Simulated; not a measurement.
All-electron atom: neutral bohrium in [Rn] 5f14 6d5 7s2. All-electron calculation, non-relativistic Kohn-Sham, exchange-only PBE, spin-polarised, spherical densities, point nucleus; open shells are filled with parallel spins first (spin-orbit coupling, left out, can overturn this in heavy ions); relativity is left out, which matters for an element this heavy. Program: a radial shooting solver on a logarithmic mesh with Libxc functionals.

Normalised radial functions P(r) = r R(r), r in bohr:

```
   r/bohr * 6d up (the largest magnitude, 0.758, reaches the edge; | marks zero)
 0.002045                             *
 0.002839                             *
 0.003941                             *
 0.005471                             *
 0.007595                             *
  0.01046                             *
  0.01452                             *
  0.02016                             |*
  0.02798                             | *
  0.03884                             |   *
  0.05392                             |    *
  0.07485                             |     *
   0.1039                             |   *
   0.1442                           * |
   0.1986                     *       |
   0.2758                       *     |
   0.3828                             |     *
   0.5314                             |            *
   0.7377                             |   *
    1.024              *              |
    1.422  *                          |
    1.973   *                         |
     2.74            *                |
    3.773                     *       |
    5.237                          *  |
     7.27                            *|
    10.09                             *
    14.01                             *
```

6d up: eigenvalue -7.730 eV, 3 radial nodes at r = 0.130, 0.330, 0.789 bohr, <r> = 2.03 bohr, 90 % of the charge inside 3.10 bohr.

Timing: the calculation behind this took 0.26 s of wall time on one thread (processor not recorded).
